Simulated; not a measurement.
Reaction (cleavage of the Ge–B bond): `C[BH][GeH2][F]` + `[NH2][GeH3]` → `[F][GeH2][NH][GeH3]` + `BC`

Gas-phase electronic energies from the program, PBE0-D4/def2-TZVP geometries. CBS: MP2 limit from def2 TZ/QZ plus the TZ coupled-cluster correction, frozen cores. This one scheme is used for every species. Functionals use def2-TZVPP. B3LYP here is the variant with VWN-RPA as its local correlation; programs differ in this. For Ge outer-core shells are correlated without core-valence functions, which leaves a few kJ/mol of doubt a bond. Scalar relativity is left out up to krypton. Each species was taken in one conformer, which may not be the lowest.

Q: Is it downhill or uphill in electronic energy at CCSD(T)/CBS, and by how much? (Best estimate.)

A: Computed: Downhill: ΔE = -40.8 kJ/mol.

Q: What do these levels give: r2SCAN-D4, B3LYP-D4, ωB97X-V, r2SCAN, CCSD(T)/def2-TZVPP, HF/def2-QZVPP? (An estimate is asked.)

A: the program gave: r2SCAN-D4 -33.4, B3LYP-D4 -36.7, ωB97X-V -39.9, r2SCAN -32.9, CCSD(T)/def2-TZVPP -43.8, HF/def2-QZVPP -53.6 kJ/mol.

Largest T1 diagnostic among the species: 0.012.

From PBE to PBE0 (25 % exact exchange), in def2-TZVPP and without D4, ΔE moves by −5.9 kJ/mol. The D4 term adds −3.5 kJ/mol with B3LYP and −1.8 kJ/mol with PBE0; it sums over pairs of atoms, weighted by their polarisabilities, and B3LYP, whose exchange is more repulsive, gets the larger term.

Wall-clock times of runs on species here (7 to 10 atoms): PBE0-D4/def2-TZVPP single point (4 runs), 1.3 to 4.9 s each on 2 to 4 threads; PBE0-D4/def2-TZVP vibrational analysis (3 runs), 38 to 46 s each on 2 threads, plus one NVIDIA H100 GPU for one of the runs. They ran on AMD EPYC 7R13 or Arm Neoverse V1 (where recorded). Some hosts and some GPUs were shared, so the times are rough. The program was a development build.
